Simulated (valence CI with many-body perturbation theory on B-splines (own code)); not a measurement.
Values are calculated unless marked as measured or tabulated.
## Ladder of approximations for Es75+

Method: valence CI with perturbative core correlation (CI+MBPT): six valence electrons over a frozen Dirac-Fock core [Ar], radial functions for each j: 7 s, 7 p, 8 d, 6 f, 4 g, 1 h, with the one-electron correlation potential Σ1 (screened to all orders), the two-electron term Σ2, the three-electron term Σ3, Breit, model QED; selected single and double excitations, second order for the rest, scaled by the run's own slope (own B-spline code, finite nucleus).

No measured spectrum was set against this ion. As an estimate, large intervals hold to a few tenths of a per cent, small ones and those within an open d or f shell to about a per cent. Among the levels kept, up to 590 cm⁻¹ of a level comes from second order outside the variational space, and about a tenth of that is noise between levels of different J, which matters for small intervals. The list stops below the first excitations out of the core. Only levels of the ground parity were solved; by the run's estimate the other parity begins above the list, which can be wrong where configurations are misplaced.

Each rung adds one term. CI alone is the Dirac-Coulomb CI over the frozen core; QED comes last and gives the full result, which names the levels. Energies are above (3d3/2^4 3d5/2^2) J=4 on the same rung, in eV.

Levels are named by their leading jj configuration (3d3/2^4 stands for four electrons in 3d with j = 3/2), which in mixed levels can hold well under half, so a name can repeat and another be missing. Letters in brackets count levels of one name in rising energy.

```csv
Level,CI alone,Σ1,Σ2,Σ3,Breit,QED,Full
(3d3/2^4 3d5/2^2) J=2,11.51,+0.004,-0.502,-0.085,+2.010,0.000,12.93
(3d3/2^4 3d5/2^2) J=0,40.29,+0.015,-0.941,-0.129,+4.433,+0.001,43.67
(3d3/2^3 3d5/2^3) J=4 [a],270.49,+0.666,+1.239,+0.130,-4.955,+0.656,268.23
(3d3/2^3 3d5/2^3) J=3 [a],269.80,+0.668,+1.095,+0.149,-3.546,+0.657,268.82
(3d3/2^3 3d5/2^3) J=1 [a],276.51,+0.670,+0.825,+0.057,-1.955,+0.654,276.76
(3d3/2^3 3d5/2^3) J=6,284.55,+0.669,+1.455,-0.120,-10.140,+0.655,277.07
(3d3/2^3 3d5/2^3) J=5,283.53,+0.669,+1.210,+0.045,-7.835,+0.655,278.27
(3d3/2^3 3d5/2^3) J=2 [a],293.01,+0.672,+0.511,-0.073,-3.943,+0.656,290.83
(3d3/2^3 3d5/2^3) J=3 [b],295.87,+0.673,+0.587,+0.121,-5.192,+0.656,292.71
(3d3/2^3 3d5/2^3) J=0,307.08,+0.674,+0.086,+0.291,-3.978,+0.651,304.81
(3d3/2^3 3d5/2^3) J=4 [b],317.29,+0.679,+0.428,-0.039,-5.415,+0.657,313.60
(3d3/2^3 3d5/2^3) J=3 [c],318.67,+0.678,+0.200,+0.073,-3.620,+0.654,316.65
(3d3/2^3 3d5/2^3) J=1 [b],316.51,+0.679,+0.090,+0.119,-1.277,+0.653,316.77
(3d3/2^3 3d5/2^3) J=2 [b],319.19,+0.682,+0.093,+0.143,-3.224,+0.660,317.54
```

The middle columns are the shifts that each term adds.

(1) How does the ionisation energy move along the ladder, and which term matters most?

Results:

(1) CI alone 9712.4, + Σ1 9714.5, + Σ2 9728.3, + Σ3 9728.6, + Breit 9722.2, + QED 9722.1 eV. The largest step is Σ2, 13.8 eV. NIST lists 9720 ± 100 eV (theoretical).

Time and hardware: the calculation behind this took 3.1 min on one thread of Intel Xeon at 2.3 GHz. The host was shared with other jobs, which can slow a run.
